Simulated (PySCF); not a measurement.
Species: C4H10O2Si.
Geometry (GFN2-xTB, Å), atoms numbered from 1 in this order:
```xyz
17
C4H10O2Si angstrom
C      3.057   -0.493    0.111
O      1.696   -0.670    0.407
C      0.905    0.460    0.097
Si    -0.851   -0.043    0.635
C     -1.993   -0.957   -0.613
O     -2.966    0.098   -0.586
C     -2.328    1.112    0.202
H      3.561   -1.421    0.374
H      3.483    0.335    0.692
H      3.207   -0.285   -0.956
H      0.983    0.699   -0.973
H      1.267    1.338    0.651
H     -0.843   -0.575    1.999
H     -1.620   -1.100   -1.633
H     -2.453   -1.893   -0.287
H     -2.985    1.410    1.021
H     -2.127    1.996   -0.412
```

Level of theory: PySCF 2.14.0, density-fitted response routines, TDDFT wB97X-D/def2-SVPD, vertical, gas phase, core orbitals frozen in the response.

Ground-to-excited transition dipoles (e·a0, same axes as the geometry; the sign carries no meaning), for the states with f of 0.002 or more among the lowest 8:

```json
{"state": "S3", "E (eV)": "7.055", "μx": "0.104", "μy": "-0.128", "μz": "-0.092"}
{"state": "S4", "E (eV)": "7.169", "μx": "-0.114", "μy": "-0.041", "μz": "-0.150"}
{"state": "S5", "E (eV)": "7.439", "μx": "0.026", "μy": "0.103", "μz": "-0.211"}
{"state": "S6", "E (eV)": "7.577", "μx": "0.717", "μy": "-0.011", "μz": "0.094"}
{"state": "S7", "E (eV)": "7.644", "μx": "-0.191", "μy": "-0.139", "μz": "-0.267"}
{"state": "S8", "E (eV)": "7.739", "μx": "-0.506", "μy": "0.080", "μz": "-0.315"}
```

(1) What oscillator strength does each state have?

(2) Which bond between heavy atoms lies closest to the direction of the S6 transition dipole?

(3) What angle do the transition dipoles of S5 and S7 make?

(4) How is the summed strength of these states shared among x, y and z?

(5) What peak molar absorption coefficient would the strongest computed level give as a lone Gaussian band 0.5 eV wide at half height?

Results:

(1) f = (2/3) ΔE |μ|² with ΔE in hartree (27.2114 eV).

| state | \|μ\|² (au) | \|μ\| (D) | f |
| --- | --- | --- | --- |
| S3 | 0.036 | 0.48 | 0.006 |
| S4 | 0.037 | 0.49 | 0.007 |
| S5 | 0.056 | 0.60 | 0.010 |
| S6 | 0.523 | 1.84 | 0.097 |
| S7 | 0.127 | 0.91 | 0.024 |
| S8 | 0.362 | 1.53 | 0.069 |

(2) C1–O2, at 21° from it; next C3–Si4 at 29°.

(3) |cos θ| = |μa·μb| / (|μa| |μb|) = 0.44, so θ ≈ 64° (taken between 0 and 90°, since the signs are arbitrary).

(4) (2/3) Σ ΔE μα² gives 0.155 for x, 0.010 for y and 0.047 for z, 0.212 in all.

(5) ε(max) = 2.175×10⁸ f / FWHM, with the width in cm⁻¹. S6: 2.175×10⁸ × 0.0971 / 4033 ≈ 5200 L mol⁻¹ cm⁻¹.

One conformer stands for the species.

Without π bonds the low states may be Rydberg-like; a valence basis with one diffuse set may place them up to an eV too high.

Run time: the TDDFT wB97X-D/def2-SVPD run behind this (17 atoms in its input) took 2.1 min of wall time on one thread of Intel Xeon at 2.5 GHz, with a peak memory of 0.97 GiB. The host was shared with other jobs.
